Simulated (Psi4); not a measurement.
Psi4 was given this input:
```
memory 2 GB

molecule {
0 1
  C    -0.00166171    0.75402237   -0.00088725
  C     1.28837330    1.02145870   -0.01345388
  Cl   -0.62447944   -0.84989830    0.00694605
  H    -0.77301421    1.50855401    0.00553160
  H     2.03491225    0.24685501   -0.01961314
  H     1.63398290    2.03997571   -0.01795455
}

set basis sto-3g

energy('mp3')
print_variables()
```

**Question.** What does this run give for the total energy, MP2 correlation energy, nuclear repulsion energy, number of basis functions?

**Answer.** 
```yaml
total_energy: -531.2272 Eh
MP2 correlation energy: -0.1276 Eh
nuclear_repulsion_energy: 89.4439 Eh
number_of_basis_functions: 22
```
